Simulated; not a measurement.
Results of a calculation; reference values are marked as such.
The cerium ion Ce15+, configuration [Ar] 3d10 4s2 4p4 4d7 5p2 (not the ground configuration). Code: a radial shooting solver on a logarithmic mesh with Libxc functionals. Model: scalar-relativistic Kohn-Sham, PBEsol, spin-polarised, spherical densities, point nucleus; open shells are filled with parallel spins first (spin-orbit coupling, left out, can overturn this in heavy ions).

Radial electron density D(r) = 4 pi r^2 rho(r):

r (bohr),D(r) (e/bohr),spin D(r)
0.001124,3.376,-0.0000717
0.001475,5.303,-0.0000976
0.001921,8.123,-0.000112
0.002501,12.25,-0.0000725
0.003283,18.30,0.000150
0.004274,26.30,0.000860
0.005566,36.52,0.00283
0.007306,48.87,0.00807
0.009513,61.16,0.0204
0.01239,71.22,0.0482
0.01626,76.15,0.109
0.02117,74.25,0.224
0.02757,68.72,0.416
0.03618,67.37,0.692
0.04712,77.21,0.955
0.06135,93.51,1.06
0.08053,99.43,0.977
0.1049,86.07,1.18
0.1365,73.03,2.32
0.1792,79.96,3.60
0.2334,83.34,2.44
0.3039,57.75,0.0673
0.3989,31.08,2.96
0.5194,29.09,9.51
0.6763,25.39,9.64
0.8877,11.94,5.14
1.156,4.681,3.33
1.505,1.872,1.76
1.976,0.3226,0.320
2.572,0.01595,0.0159
3.35,0.0001497,0.000150

D(r) has 4 maxima, at r = 0.0171, 0.0761, 0.214, 0.558 bohr, and minima at 0.0331, 0.142, 0.457 bohr, inside which lie 1.97, 11.21, 29.29 electrons.

The calculation behind this took 0.28 s of wall time on one thread (processor not recorded).
